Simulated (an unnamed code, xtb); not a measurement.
System: ethynyl(dimethyl)borane, C$_{4}$H$_{7}$B, net charge 0, singlet state. SMILES: C#CB(C)C

Atoms: C1, C2, B3, C4, C5, H6, H7, H8, H9, H10, H11, H12. Bonds: C1-C2, C1-H6, C2-B3, B3-C4, B3-C5, C4-H7, C4-H8, C4-H9, C5-H10, C5-H11, C5-H12.

Optimised bond lengths (Å) and angles (degrees) at several levels: GFN1-xTB with xtb; GFN2-xTB with xtb; PBE/def2-TZVP with the unnamed code; r2SCAN/def2-TZVP with the unnamed code; B3LYP-D3(BJ)/def2-TZVP with the unnamed code.

```json
[
 {"coordinate": "C1-C2", "GFN1-xTB": "1.207", "GFN2-xTB": "1.205", "PBE/def2-TZVP": "1.220", "r2SCAN/def2-TZVP": "1.212", "B3LYP-D3(BJ)/def2-TZVP": "(withheld)"},
 {"coordinate": "C1-H6", "GFN1-xTB": "1.060", "GFN2-xTB": "1.052", "PBE/def2-TZVP": "1.072", "r2SCAN/def2-TZVP": "1.065", "B3LYP-D3(BJ)/def2-TZVP": "(withheld)"},
 {"coordinate": "C2-B3", "GFN1-xTB": "1.516", "GFN2-xTB": "1.509", "PBE/def2-TZVP": "1.527", "r2SCAN/def2-TZVP": "1.524", "B3LYP-D3(BJ)/def2-TZVP": "1.524"},
 {"coordinate": "B3-C4", "GFN1-xTB": "1.573", "GFN2-xTB": "1.578", "PBE/def2-TZVP": "1.572", "r2SCAN/def2-TZVP": "1.566", "B3LYP-D3(BJ)/def2-TZVP": "(withheld)"},
 {"coordinate": "C4-H7", "GFN1-xTB": "1.090", "GFN2-xTB": "1.088", "PBE/def2-TZVP": "1.099", "r2SCAN/def2-TZVP": "1.091", "B3LYP-D3(BJ)/def2-TZVP": "1.091"},
 {"coordinate": "C4-H8", "GFN1-xTB": "1.090", "GFN2-xTB": "1.088", "PBE/def2-TZVP": "1.100", "r2SCAN/def2-TZVP": "1.093", "B3LYP-D3(BJ)/def2-TZVP": "(withheld)"},
 {"coordinate": "C4-H9", "GFN1-xTB": "1.093", "GFN2-xTB": "1.091", "PBE/def2-TZVP": "1.108", "r2SCAN/def2-TZVP": "1.101", "B3LYP-D3(BJ)/def2-TZVP": "(withheld)"},
 {"coordinate": "C2-C1-H6", "GFN1-xTB": "180.0", "GFN2-xTB": "179.9", "PBE/def2-TZVP": "180.0", "r2SCAN/def2-TZVP": "180.0", "B3LYP-D3(BJ)/def2-TZVP": "180.0"},
 {"coordinate": "C1-C2-B3", "GFN1-xTB": "180.0", "GFN2-xTB": "179.9", "PBE/def2-TZVP": "180.0", "r2SCAN/def2-TZVP": "180.0", "B3LYP-D3(BJ)/def2-TZVP": "180.0"},
 {"coordinate": "C2-B3-C4", "GFN1-xTB": "119.3", "GFN2-xTB": "119.3", "PBE/def2-TZVP": "119.3", "r2SCAN/def2-TZVP": "119.3", "B3LYP-D3(BJ)/def2-TZVP": "119.3"},
 {"coordinate": "C4-B3-C5", "GFN1-xTB": "121.4", "GFN2-xTB": "121.4", "PBE/def2-TZVP": "121.5", "r2SCAN/def2-TZVP": "121.4", "B3LYP-D3(BJ)/def2-TZVP": "121.4"},
 {"coordinate": "B3-C4-H7", "GFN1-xTB": "112.7", "GFN2-xTB": "113.2", "PBE/def2-TZVP": "114.5", "r2SCAN/def2-TZVP": "114.5", "B3LYP-D3(BJ)/def2-TZVP": "(withheld)"}
]
```

Problem. What belongs in the gaps?

Solution. 
- C1-C2, B3LYP-D3(BJ)/def2-TZVP: 1.208
- C1-H6, B3LYP-D3(BJ)/def2-TZVP: 1.063
- B3-C4, B3LYP-D3(BJ)/def2-TZVP: 1.567
- C4-H8, B3LYP-D3(BJ)/def2-TZVP: 1.092
- C4-H9, B3LYP-D3(BJ)/def2-TZVP: 1.100
- B3-C4-H7, B3LYP-D3(BJ)/def2-TZVP: 114.2
